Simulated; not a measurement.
U4+, 88 electrons, occupied as [Xe] 4f14 5d10 5f2.5 6s1.5 6p6 (fractional occupations, a model configuration).

Method: non-relativistic Kohn-Sham, exchange-only PBE, spin-polarised, spherical densities, point nucleus; open shells are filled with parallel spins first (spin-orbit coupling, left out, can overturn this in heavy ions); relativity is left out, which matters for an element this heavy; computed with a radial shooting solver on a logarithmic mesh with Libxc functionals.

Energy parts (hartree):
total: -25659.6799
kinetic: 25659.6799
electron-nucleus: -60757.5995
Hartree: 9866.5238
exchange: -428.2843

Orbitals (lengths in bohr, moments of r in powers of bohr; r(max) is where P^2 peaks):
| orbital | occ. | eigenvalue (hartree) | <r^2> | <r> | r(max) | <r^4> |
|---|---|---|---|---|---|---|
| 1s up | 1 | -3692.959 | 0.0003609 | 0.01644 | 0.01091 | 3.278e-07 |
| 1s down | 1 | -3692.958 | 0.0003609 | 0.01644 | 0.01091 | 3.278e-07 |
| 2s up | 1 | -641.4253 | 0.005542 | 0.06880 | 0.05905 | 0.00005131 |
| 2s down | 1 | -641.4240 | 0.005542 | 0.06879 | 0.05905 | 0.00005131 |
| 2p up | 3 | -620.5982 | 0.004069 | 0.05801 | 0.04570 | 0.00003180 |
| 2p down | 3 | -620.5973 | 0.004069 | 0.05801 | 0.04570 | 0.00003180 |
| 3s up | 1 | -162.5274 | 0.03341 | 0.1713 | 0.1596 | 0.001652 |
| 3s down | 1 | -162.5135 | 0.03341 | 0.1713 | 0.1596 | 0.001652 |
| 3p up | 3 | -152.3453 | 0.03048 | 0.1625 | 0.1496 | 0.001433 |
| 3p down | 3 | -152.3325 | 0.03048 | 0.1625 | 0.1495 | 0.001433 |
| 3d up | 5 | -133.3246 | 0.02306 | 0.1408 | 0.1166 | 0.0009152 |
| 3d down | 5 | -133.3153 | 0.02306 | 0.1408 | 0.1166 | 0.0009150 |
| 4s up | 1 | -41.90455 | 0.1504 | 0.3657 | 0.3482 | 0.03205 |
| 4s down | 1 | -41.89841 | 0.1503 | 0.3657 | 0.3483 | 0.03204 |
| 4p up | 3 | -37.21057 | 0.1510 | 0.3652 | 0.3449 | 0.03300 |
| 4p down | 3 | -37.20402 | 0.1509 | 0.3652 | 0.3449 | 0.03298 |
| 4d up | 5 | -28.46248 | 0.1500 | 0.3615 | 0.3324 | 0.03442 |
| 4d down | 5 | -28.45471 | 0.1500 | 0.3615 | 0.3324 | 0.03439 |
| 4f up | 7 | -16.35235 | 0.1419 | 0.3487 | 0.2823 | 0.03556 |
| 4f down | 7 | -16.34059 | 0.1418 | 0.3486 | 0.2824 | 0.03548 |
| 5s up | 1 | -10.17910 | 0.6382 | 0.7564 | 0.7177 | 0.5690 |
| 5s down | 1 | -10.12358 | 0.6360 | 0.7550 | 0.7170 | 0.5649 |
| 5p up | 3 | -8.36834 | 0.6973 | 0.7889 | 0.7401 | 0.6912 |
| 5p down | 3 | -8.30877 | 0.6944 | 0.7873 | 0.7391 | 0.6855 |
| 5d up | 5 | -5.20922 | 0.8726 | 0.8777 | 0.7966 | 1.139 |
| 5d down | 5 | -5.14069 | 0.8681 | 0.8753 | 0.7950 | 1.128 |
| 5f up | 2.5 | -1.66670 | 1.790 | 1.231 | 0.9872 | 5.786 |
| 5f down | 0 | -1.58917 | 1.825 | 1.240 | 0.9828 | 6.132 |
| 6s up | 1 | -2.57176 | 2.965 | 1.633 | 1.518 | 12.32 |
| 6s down | 0.5 | -2.50326 | 3.019 | 1.648 | 1.526 | 12.82 |
| 6p up | 3 | -2.03431 | 3.606 | 1.798 | 1.647 | 18.54 |
| 6p down | 3 | -1.97621 | 3.696 | 1.820 | 1.660 | 19.55 |
| 6d up | 0 | -1.22769 | 5.982 | 2.308 | 2.043 | 52.82 |
| 6d down | 0 | -1.19422 | 6.212 | 2.352 | 2.074 | 57.01 |
| 7s up | 0 | -0.99602 | 12.52 | 3.368 | 3.237 | 211.5 |
| 7s down | 0 | -0.98246 | 12.78 | 3.402 | 3.273 | 220.5 |
| 7p up | 0 | -0.83316 | 15.42 | 3.734 | 3.590 | 322.7 |
| 7p down | 0 | -0.82192 | 15.77 | 3.774 | 3.634 | 337.5 |

The highest occupied level is 5f up at -45.353 eV. The density falls to 0.001 e/bohr^3 at r = 3.53 bohr. Summed over all electrons, <r^2> = 50.22 bohr^2, which gives a Langevin (diamagnetic) susceptibility term of -39.8 x 10^-6 cm^3/mol.

The run behind this needed 0.37 s of wall time on one thread of Arm Neoverse N1. The host was shared with other jobs.
